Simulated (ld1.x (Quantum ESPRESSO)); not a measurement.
# Scattering properties, TM potential for lanthanum (La)

```json
{
 "Element": "La",
 "Generator": "ld1.x (Quantum ESPRESSO) 7.5",
 "Type": "norm-conserving Troullier–Martins (Kleinman–Bylander form)",
 "Functional": "PBE",
 "Relativity": "scalar-relativistic",
 "Frozen core": "[Kr] 4d10",
 "Valence charge": "11",
 "Reference configuration": "4f0 5s2 5p6 5d1 6s1.5 6p0 (charge +0.5)",
 "Partial waves": "5p (bound): rc 1.95 bohr; 5d (bound): rc 3.20 bohr; 4f (bound, empty): rc 1.30 bohr; 5s (bound): rc 2.45 bohr",
 "Local potential": "the s channel",
 "Core correction": "Bessel-smoothed model core, default radius (core density twice the valence density)"
}
```

Occupied shells without a wave of their own: 6s. They enter only through the test configuration that unscreens the potential, and ld1.x also counts them in the model core charge.

The phase is arctan(r·u′/u) with u = r·R(r), unwrapped; energies in Ry, scanned from -5 to 5 Ry. A pole is an energy at which the radial function vanishes at the test radius. The pseudo phase is shifted by a multiple of π to meet the all-electron one at the reference energy, and phase errors are pseudo minus all-electron; the curves can meet again beyond the range given. Levels narrower than the energy grid can be missing from the lists of poles.

Q: For each channel, where are the poles, and over which energies does the pseudopotential scatter like the atom?

A:

```json
{"channel": "s", "radius (bohr)": "3.49", "reference energy (Ry)": "-3.06", "poles, all-electron": "-3.04, 1.33", "poles, pseudo": "-3.04, 0.52, 4.43", "unbroken range about the reference energy with phases within 0.05 rad": "below -1.1", "phase error 1 Ry above the reference energy (rad)": "-0.004"}
{"channel": "p", "radius (bohr)": "3.49", "reference energy (Ry)": "-1.85", "poles, all-electron": "-1.77, 2.26", "poles, pseudo": "-1.77, 2.13", "unbroken range about the reference energy with phases within 0.05 rad": "below 3.3", "phase error 1 Ry above the reference energy (rad)": "-0.000"}
{"channel": "d", "radius (bohr)": "3.49", "reference energy (Ry)": "-0.42", "poles, all-electron": "0.03, 3.97", "poles, pseudo": "0.03, 3.84", "unbroken range about the reference energy with phases within 0.05 rad": "below 1.4", "phase error 1 Ry above the reference energy (rad)": "-0.003"}
{"channel": "f", "radius (bohr)": "3.49", "reference energy (Ry)": "-0.52", "poles, all-electron": "-0.49, 2.17", "poles, pseudo": "-0.49, 2.11", "unbroken range about the reference energy with phases within 0.05 rad": "below 0.5", "phase error 1 Ry above the reference energy (rad)": "-0.049"}
```

The potential misses its own reference levels by up to 1.1 eV, so it is not fit for use. ld1.x takes every shell without a wave as core, so the model core holds the 6s electrons as well and exchange and correlation see them twice. This cancels in the reference configuration, but the file is broken for other ones, and its errors say nothing about a proper core correction.

Phases in the s channel:

| E (Ry) | all-electron | pseudo |
| --- | --- | --- |
| -5.00 | 1.427 | 1.427 |
| -4.48 | 1.416 | 1.416 |
| -3.96 | 1.400 | 1.400 |
| -3.44 | 1.369 | 1.368 |
| -2.92 | -1.710 | -1.711 |
| -2.40 | -1.781 | -1.783 |
| -1.88 | -1.832 | -1.838 |
| -1.36 | -1.919 | -1.942 |
| -0.84 | -2.142 | -2.295 |
| -0.32 | -3.215 | -4.069 |
| 0.20 | -4.361 | -4.609 |
| 0.72 | -4.601 | -4.760 |
| 1.24 | -4.700 | -4.879 |
| 1.76 | -4.766 | -5.108 |
| 2.28 | -4.828 | -6.497 |
| 2.80 | -4.913 | -7.550 |
| 3.32 | -5.098 | -7.726 |
| 3.84 | -5.979 | -7.801 |
| 4.36 | -7.381 | -7.849 |
| 4.88 | -7.645 | -7.889 |

Cost: the calculation behind this needed 6.3 s of wall time on one thread (processor not recorded).
